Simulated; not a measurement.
Reaction (germylene loss): `CO[SiH2][GeH3]` → `CO[SiH3]` + `[GeH2]`

Program: an electronic-structure code. Geometries: PBE0-D4/def2-TZVP. ΔE: electronic, gas phase. CCSD(T)/CBS is the MP2 limit (def2-TZVPP, def2-QZVPP) plus CCSD(T) − MP2 in def2-TZVPP, frozen cores. DFT in def2-TZVPP. B3LYP here is the variant with VWN-RPA as its local correlation; programs differ in this. For Ge outer-core shells are correlated without core-valence functions, which leaves a few kJ/mol of doubt a bond. Scalar relativity is left out up to krypton. One conformer a species, not always the lowest.

`CO[SiH2][GeH3]`:

Z-matrix (Å, degrees):
```
C
O 1 1.408
H 1 1.091 2 108.2
H 1 1.096 2 111.6 3 119.2
H 1 1.096 2 111.6 3 -119.3
Si 2 1.646 1 122.8 3 177.1
Ge 6 2.388 2 112.4 1 62.4
H 6 1.483 2 106.0 1 -176.9
H 6 1.493 2 110.4 1 -58.5
H 7 1.540 6 111.7 2 -61.8
H 7 1.538 6 111.6 2 59.1
H 7 1.539 6 109.8 2 179.0
```

`CO[SiH3]`:

Z-matrix (Å, degrees):
```
C
O 1 1.408
H 1 1.091 2 108.3
H 1 1.096 2 111.5 3 119.2
H 1 1.096 2 111.5 3 -119.2
Si 2 1.642 1 122.4 3 -179.7
H 6 1.481 2 106.5 1 179.8
H 6 1.490 2 110.9 1 59.7
H 6 1.490 2 110.9 1 -60.1
```

`[GeH2]`:

```xyz
3

Ge    0.130    0.575    0.460
H    -0.920    0.286   -0.705
H     0.790   -0.861    0.245
```

Q: Is it downhill or uphill in electronic energy at CCSD(T)/CBS, and by how much? (Estimate.)

A: The calculation gave: Uphill: ΔE = +182.1 kJ/mol.

Q: What do these levels give: B97M-V, CAM-B3LYP-D4, revPBE, B3LYP, LC-ωPBE, RPA@PBE/def2-TZVPP? (Best estimate.)

A: The calculation gave: B97M-V 188.5, CAM-B3LYP-D4 175.3, revPBE 163.1, B3LYP 154.0, LC-ωPBE 197.7, RPA@PBE/def2-TZVPP 166.8 kJ/mol.

Largest T1 diagnostic among the species: 0.012.

Leaving LDA and LC-ωPBE aside and taking each functional with its dispersion term where it has one, the values, not all of them listed here, spread over 41.6 kJ/mol, from BLYP-D4 to PBE-QIDH. LDA lies +44.5 kJ/mol from PBE without D4. The D4 term adds +13.5 kJ/mol with B3LYP and +7.5 kJ/mol with PBE0; it sums over pairs of atoms, weighted by their polarisabilities, and B3LYP, whose exchange is more repulsive, gets the larger term. From PBE to PBE0 (25 % exact exchange), in def2-TZVPP and without D4, ΔE moves by +6.8 kJ/mol.

Wall-clock times of runs on species here (3 to 12 atoms): BLYP-D4/def2-TZVPP single point (3 runs), 0.45 to 2.3 s each; CAM-B3LYP-D4/def2-TZVPP single point (3 runs), 0.7 to 4.2 s each; B3LYP-D4/def2-TZVPP single point (3 runs), 0.7 to 6 s each; B97M-V/def2-TZVPP single point (3 runs), 1.7 to 11 s each; MP2/def2-QZVPP single point (2 runs), 16 to 29 s each; PBE0-D4/def2-TZVP vibrational analysis (3 runs), 3 s to 2.8 min each. They ran on 2 to 4 threads of Arm Neoverse V1 (where recorded). Some hosts were shared, and the program was a development build.
